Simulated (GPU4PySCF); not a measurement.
Computed IR spectrum (relative IR intensity) of a molecule C₁₃H₁₀N₂. Geometry optimised at PBE-D3(BJ)/def2-TZVP. Other conformers were not sampled. Calculation: GPU4PySCF with PBE-D3(BJ)/def2-TZVP. Harmonic, unscaled wavenumbers; measured fundamentals usually lie a few per cent lower.

Lines under 2 % of the strongest are left out, and lines within 2 cm⁻¹ are merged.

```json
[
 {"ν (cm⁻¹)": "420", "relative intensity": "4.8"},
 {"ν (cm⁻¹)": "465", "relative intensity": "2.5"},
 {"ν (cm⁻¹)": "515", "relative intensity": "8.2"},
 {"ν (cm⁻¹)": "570", "relative intensity": "4.1"},
 {"ν (cm⁻¹)": "613", "relative intensity": "2.1"},
 {"ν (cm⁻¹)": "686", "relative intensity": "24"},
 {"ν (cm⁻¹)": "700", "relative intensity": "6.9"},
 {"ν (cm⁻¹)": "726", "relative intensity": "43"},
 {"ν (cm⁻¹)": "746", "relative intensity": "26"},
 {"ν (cm⁻¹)": "787", "relative intensity": "11"},
 {"ν (cm⁻¹)": "813", "relative intensity": "3.8"},
 {"ν (cm⁻¹)": "839", "relative intensity": "2.4"},
 {"ν (cm⁻¹)": "871", "relative intensity": "4.7"},
 {"ν (cm⁻¹)": "885", "relative intensity": "2.9"},
 {"ν (cm⁻¹)": "967", "relative intensity": "5.8"},
 {"ν (cm⁻¹)": "1008", "relative intensity": "7.1"},
 {"ν (cm⁻¹)": "1074", "relative intensity": "4.9"},
 {"ν (cm⁻¹)": "1130", "relative intensity": "7.3"},
 {"ν (cm⁻¹)": "1144", "relative intensity": "2.4"},
 {"ν (cm⁻¹)": "1164", "relative intensity": "3.2"},
 {"ν (cm⁻¹)": "1192", "relative intensity": "35"},
 {"ν (cm⁻¹)": "1220", "relative intensity": "25"},
 {"ν (cm⁻¹)": "1268", "relative intensity": "20"},
 {"ν (cm⁻¹)": "1280", "relative intensity": "22"},
 {"ν (cm⁻¹)": "1310", "relative intensity": "3.6"},
 {"ν (cm⁻¹)": "1365", "relative intensity": "11"},
 {"ν (cm⁻¹)": "1382", "relative intensity": "8.4"},
 {"ν (cm⁻¹)": "1436", "relative intensity": "52"},
 {"ν (cm⁻¹)": "1446", "relative intensity": "15"},
 {"ν (cm⁻¹)": "1481", "relative intensity": "50"},
 {"ν (cm⁻¹)": "1490", "relative intensity": "100"},
 {"ν (cm⁻¹)": "1588", "relative intensity": "3.9"},
 {"ν (cm⁻¹)": "1600", "relative intensity": "46"},
 {"ν (cm⁻¹)": "1613", "relative intensity": "2.6"},
 {"ν (cm⁻¹)": "3114", "relative intensity": "2.6"},
 {"ν (cm⁻¹)": "3118", "relative intensity": "7.4"},
 {"ν (cm⁻¹)": "3123", "relative intensity": "9.8"},
 {"ν (cm⁻¹)": "3128", "relative intensity": "8.1"},
 {"ν (cm⁻¹)": "3131", "relative intensity": "2.2"},
 {"ν (cm⁻¹)": "3134", "relative intensity": "9.6"},
 {"ν (cm⁻¹)": "3136", "relative intensity": "2.6"}
]
```

Problem. Which structure fits?
A. Cc1ccc(-c2ccc(C#N)cn2)cc1
B. c1ccc(-n2cnc3ccccc32)cc1
C. C#Cc1nc(-c2ccccc2)cnc1C

Solution. B, c1ccc(-n2cnc3ccccc32)cc1
